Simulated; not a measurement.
Species: the terbium ion Tb4+. Configuration: [Xe] 4f7.

All-electron calculation, non-relativistic Kohn-Sham, r2SCAN, spin-polarised, spherical densities, point nucleus; open shells are filled with parallel spins first (spin-orbit coupling, left out, can overturn this in heavy ions); meta-GGA in the generalised Kohn-Sham scheme; relativity is left out, which matters for an element this heavy. Program: a radial shooting solver on a logarithmic mesh with Libxc functionals.

Energy parts (hartree):
part                       energy
total                 -11227.0939
kinetic                11223.9042
electron-nucleus      -26544.8772
Hartree                 4338.6884
exchange-correlation    -244.8093

Orbitals (lengths in bohr, moments of r in powers of bohr; r(max) is where P^2 peaks):
| orbital | occ. | eigenvalue (hartree) | r(max) | <r^4> |
|---|---|---|---|---|
| 1s up | 1 | -1791.341 | 0.01547 | 1.339e-06 |
| 1s down | 1 | -1791.341 | 0.01547 | 1.339e-06 |
| 2s up | 1 | -288.5155 | 0.08468 | 0.0002252 |
| 2s down | 1 | -288.5144 | 0.08468 | 0.0002251 |
| 2p up | 3 | -274.6382 | 0.06595 | 0.0001435 |
| 2p down | 3 | -274.6371 | 0.06595 | 0.0001435 |
| 3s up | 1 | -65.58739 | 0.2354 | 0.008306 |
| 3s down | 1 | -65.41094 | 0.2352 | 0.008257 |
| 3p up | 3 | -59.37936 | 0.2229 | 0.007602 |
| 3p down | 3 | -59.21759 | 0.2227 | 0.007550 |
| 3d up | 5 | -47.83620 | 0.1781 | 0.005481 |
| 3d down | 5 | -47.71867 | 0.1779 | 0.005428 |
| 4s up | 1 | -14.58537 | 0.5359 | 0.1998 |
| 4s down | 1 | -14.26420 | 0.5358 | 0.2008 |
| 4p up | 3 | -12.11503 | 0.5409 | 0.2275 |
| 4p down | 3 | -11.79219 | 0.5407 | 0.2294 |
| 4d up | 5 | -7.71124 | 0.5465 | 0.3140 |
| 4d down | 5 | -7.38712 | 0.5465 | 0.3218 |
| 4f up | 7 | -2.29435 | 0.5336 | 1.054 |
| 4f down | 0 | -1.98996 | 0.5371 | 1.350 |
| 5s up | 1 | -3.24934 | 1.223 | 5.789 |
| 5s down | 1 | -3.13445 | 1.244 | 6.350 |
| 5p up | 3 | -2.52503 | 1.317 | 8.467 |
| 5p down | 3 | -2.43457 | 1.344 | 9.341 |

The highest occupied level is 4f up at -62.432 eV. Spin moment in Bohr magnetons: 7. The electron density at the nucleus is 1.956e+05 e/bohr^3. Virial ratio -V/T = 2.00028. The spin density at the nucleus is 1.668 e/bohr^3 (1s -0.002, 2s -0.358, 3s -7.088, 4s 2.397, 5s 6.718). Summed over all electrons, <r^2> = 32.43 bohr^2, which gives a Langevin (diamagnetic) susceptibility term of -25.7 x 10^-6 cm^3/mol. The density falls to 0.001 e/bohr^3 at r = 3.09 bohr.

The calculation behind this took 0.24 s of wall time on one thread (processor not recorded).
